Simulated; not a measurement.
Reactions of `C#CCCCCC`.

Isolated molecules relaxed with PBE0-D4/def2-TZVP; ΔE leaves out vibrations. CCSD(T)/CBS is the MP2 limit (def2-TZVPP, def2-QZVPP) plus CCSD(T) − MP2 in def2-TZVPP, frozen cores. This one scheme is used for every species. Functionals use def2-TZVPP. B3LYP here is the variant with VWN-RPA as its local correlation; programs differ in this. Elements past krypton have def2 core potentials. For Sb, Se, Te outer-core shells are correlated without core-valence functions, which leaves a few kJ/mol of doubt a bond. Scalar relativity is left out up to krypton. Each species was taken in one conformer, which may not be the lowest.

```
                                                        reaction  ωB97M-V (kcal/mol)  B3LYP-D4 (kcal/mol)  MP2/CBS(def2) (kcal/mol)  CCSD(T)/CBS(def2) (kcal/mol)
                       `C#CCCCCC` + `OCO` → `CCC(O)O` + `C#CCCC`                -5.6                 -5.0                      -4.7                          -5.1
                       `C#CCCCCC` + `C#CN` → `C#CCNC#C` + `CCCC`                 8.3                  7.0                       8.9                           8.4
                                       `C#CCCCCC` → `CC1=CCCCC1`               -37.0                -36.1                     -35.3                         -35.7
                                       `C#CCCCCC` → `CC=C1CCCC1`               -31.4                -30.1                     -29.3                         -29.7
`C#CCCCCC` + `[OH][Sb]([F])[F]` → `C[O][Sb]([F])[F]` + `C#CCCCC`                12.3                 10.7                      13.7                          12.5
                             `C#CCCCCC` + H₂O → `C#CCO` + `CCCC`                13.0                 11.9                      17.2                          15.1
                         `C#CCCCCC` + `OCF` → `CCCOCF` + `C#CCC`                 7.3                  6.3                      10.0                           8.3
             `C#CCCCCC` + `N=C[SeH]` → `C/N=C/[SeH]` + `C#CCCCC`                 3.8                  2.5                       3.8                           3.8
                        `C#CCCCCC` + H₂Te → `CCC[TeH]` + `C#CCC`                 0.3                 -1.2                      -2.9                          -1.7
    `C#CCCCCC` + `[CH3][SbH][OH]` → `CC[O][SbH][CH3]` + `C#CCCC`                 9.2                  7.5                      11.2                           9.9
```

Largest T1 diagnostic: 0.015, for `[OH][Sb]([F])[F]`.

Wall times of runs on species here (3 to 19 atoms): PBE0-D4/def2-TZVPP single point (23 runs), 0.2 to 11 s each on 2 to 4 threads, plus one NVIDIA H100 GPU for 6 of the runs; B97M-V/def2-TZVPP single point (15 runs), 0.55 to 20 s each on 2 to 4 threads, plus one NVIDIA H100 GPU for 3 of the runs; MP2/def2-QZVPP single point (18 runs), 3.5 to 32 s each on 2 to 4 threads, plus one NVIDIA H100 GPU for 7 of the runs; PBE0-D4/def2-TZVP vibrational analysis (13 runs), 0.8 s to 3.1 min each on 2 to 4 threads, plus one NVIDIA H100 GPU for one of the runs. They ran on various AMD EPYC and Arm Neoverse processors (where recorded). Some hosts and some GPUs were shared, and the program was a development build.
